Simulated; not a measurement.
The gradient vanishes at this geometry of Cd(Et) (point group Cs).

```xyz
8

Cd     1.2209     1.7658     1.3416
C      0.6453    -0.1795     0.2130
C     -0.7379    -0.1032    -0.3811
H      0.7583    -0.9414     0.9849
H      1.4437    -0.2686    -0.5244
H     -0.8308     0.7099    -1.1052
H     -1.5059     0.0478     0.3815
H     -0.9937    -1.0310    -0.9104
```
Charge 0, spin multiplicity 2.

Task: Minimum or saddle, according to PBE0-D3(BJ)/def2-TZVP with def2 ECPs, unrestricted?

Result: Minimum. Harmonic wavenumbers (cm⁻¹): 156, 202, 277, 564, 874, 886, 1026, 1084, 1230, 1397, 1453, 1483, 1486, 3009, 3077, 3087, 3112, 3155. The finite-difference Hessian keeps the D3 coordination weights fixed. At this point <S²> = 0.76. Spin–orbit coupling is left out, which matters for heavy atoms. The multiplicity was held at 2; other spin states were not compared, and one may lie lower.
